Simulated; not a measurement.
Valence configurations of the dubnium ion Db3+ (all share [Rn]). Calculated with a radial shooting solver on a logarithmic mesh with Libxc functionals: scalar-relativistic Kohn-Sham, BLYP, spin-unpolarised, spherical densities, finite nucleus; Fermi nuclear charge, rms radius 5.96 fm (estimated from 0.836 A^(1/3) + 0.57 fm). Energies are relative to 5f14 6d2; eigenvalues in eV.

\begin{tabular}{lrrrrr}
valence & E (eV) & e(5f) & e(6d) & e(7p) & e(7s) \\ \hline
5f14 6d1.5 7s0.5 & -0.589 & -51.441 & -27.998 & - & -29.076 \\
5f14 6d2 & 0.000 & -50.430 & -27.347 & - & - \\
5f14 6d1.5 7p0.5 & 4.031 & -52.348 & -28.712 & -20.335 & - \\
5f14 6d1 7p1 & 8.384 & -54.290 & -30.081 & -21.047 & - \\
5f13.5 6d2 7s0.5 & 11.687 & -54.357 & -28.837 & - & -29.546 \\
5f13.5 6d2.5 & 12.095 & -53.324 & -28.171 & - & - \\
5f13.5 6d2 7p0.5 & 16.403 & -55.258 & -29.551 & -20.610 & - \\
5f13 6d2 7s1 & 24.905 & -58.363 & -30.353 & - & -30.451 \\
5f13 6d2 7p1 & 34.745 & -60.155 & -31.773 & -21.572 & - \\
5f12.5 6d2 7s1 7p0.5 & 44.757 & -63.340 & -32.608 & -21.697 & -31.893 \\
\end{tabular}

NIST lists [Rn] 5f14 6d2 as the ground configuration; this level of theory puts 5f14 6d1.5 7s0.5 lower, by 0.589 eV. The energies are those of spherical spin-averaged densities, not of single terms.

Timing: 10 timed runs behind this needed 0.24 to 0.26 s of wall time each (median 0.25 s), on one thread (processor not recorded).
